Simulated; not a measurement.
Reaction (isomerisation): `C=C[SiH](O)O` → `CC(=O)O[SiH3]`

Computed with an electronic-structure code on PBE0-D4/def2-TZVP structures; ΔE is electronic, products minus reactants. CBS: MP2 limit from def2 TZ/QZ plus the TZ coupled-cluster correction, frozen cores. DFT in def2-TZVPP. Each species was taken in one conformer, which may not be the lowest.

`C=C[SiH](O)O`:

```xyz
11

C    -1.149   -1.398    0.508
C     0.071   -1.094    0.071
Si    0.726    0.635    0.009
O    -0.522    1.580    0.515
O     1.260    1.028   -1.497
H    -1.518   -2.420    0.529
H    -1.828   -0.630    0.864
H     0.713   -1.904   -0.272
H     1.925    0.844    0.854
H    -0.342    2.512    0.644
H     0.665    0.848   -2.227
```

`CC(=O)O[SiH3]`:

Z-matrix (Å, degrees):
```
C
C 1 1.494
H 1 1.092 2 109.5
H 1 1.092 2 109.6 3 -117.3
H 1 1.087 2 110.0 3 121.3
O 2 1.204 1 125.6 3 -120.8
O 2 1.342 1 113.0 3 59.2
Si 7 1.694 2 116.2 1 -180.0
H 8 1.481 7 102.6 2 -179.9
H 8 1.479 7 110.7 2 62.3
H 8 1.479 7 110.7 2 -62.2
```

```tsv
level	ΔE (eV)
B97M-V	1.01
B2PLYP	1.08
BHLYP	1.09
MP2/def2-SVP	0.55
```

Question: What does CCSD(T)/CBS give? (Estimate.)

Answer: The calculation gave: +1.25 eV. The listed levels differ from it by -0.24, -0.17, -0.16, -0.70 eV.

Largest T1 diagnostic among the species: 0.014.

From BLYP to BHLYP (50 % exact exchange), in def2-TZVPP and without D4, ΔE moves by +0.13 eV. Leaving LDA and LC-ωPBE aside and taking each functional with its dispersion term where it has one, the values, not all of them listed here, spread over 0.24 eV, from revPBE-D4 to BHLYP-D4. In def2-TZVPP, CCSD(T) changes the Hartree–Fock value by +0.13 eV (the triples alone add −0.02 eV) and MP2 changes it by +0.20 eV.

CCSD(T)/CBS has its own doubt, a few kJ/mol and more with outer-core shells, so smaller differences from it don't rank the levels.

Wall times of runs on species here (11 atoms): revPBE-D4/def2-TZVPP single point (2 runs), 1.7 to 1.9 s each; PBE0-D4/def2-TZVPP single point (2 runs), 2.5 to 2.7 s each; BHLYP-D4/def2-TZVPP single point (2 runs), 2.7 s each; B97M-V/def2-TZVPP single point (2 runs), 7.5 to 8.5 s each; PBE0-D4/def2-TZVP relaxation (2 runs), 29 s each; CCSD(T)/def2-TZVPP single point (2 runs), 2.3 to 2.4 min each. They ran on 4 threads of Arm Neoverse V2 (where recorded). Some hosts were shared, and the program was a development build.
